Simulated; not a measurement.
Mulliken charges of C$_{2}$H$_{5}$AsS (`C[As]1CS1`) from B3LYP/def2-TZVPP (PBE0-D4/def2-TZVP geometry).

```
atom   x (Å)   y (Å)   z (Å)  charge (e)
  C1  -0.804   1.000   0.628      -0.394
 As2   1.084   0.550   0.302       0.294
  C3   0.804  -0.977  -0.893      -0.269
  S4   1.044  -1.625   0.768      -0.232
  H5  -1.431   0.119   0.496       0.117
  H6  -0.911   1.374   1.646       0.119
  H7  -1.105   1.786  -0.069       0.112
  H8  -0.196  -1.087  -1.302       0.124
  H9   1.605  -1.187  -1.594       0.130
```

Q: By hand: the dipole of these point charges (1 e Å = 4.8032 D).

A: Σ q r = (-0.038, 0.496, -0.219) e Å, of length 0.544 e Å = 2.61 D.

Q: How does the dipole of the full density compare? (Best estimate.)

A: Computed: (-0.212, 0.283, -0.226) e Å, 2.02 D; the point charges give 1.29 times that, at 30° from its direction.

Point charges leave out the atoms' own dipoles, such as those of lone pairs, and Mulliken's split depends on the basis, so the two needn't agree.

B3LYP here is the variant with VWN-RPA as its local correlation; programs differ in this.

Wall-clock times of runs on this molecule (9 atoms): PBE0-D4/def2-TZVPP single point, 2.6 s; PBE0-D4/def2-TZVP relaxation, 27 s; PBE0-D4/def2-TZVP vibrational analysis, 1.8 min. They ran on 4 threads (processor not recorded). The program was a development build.
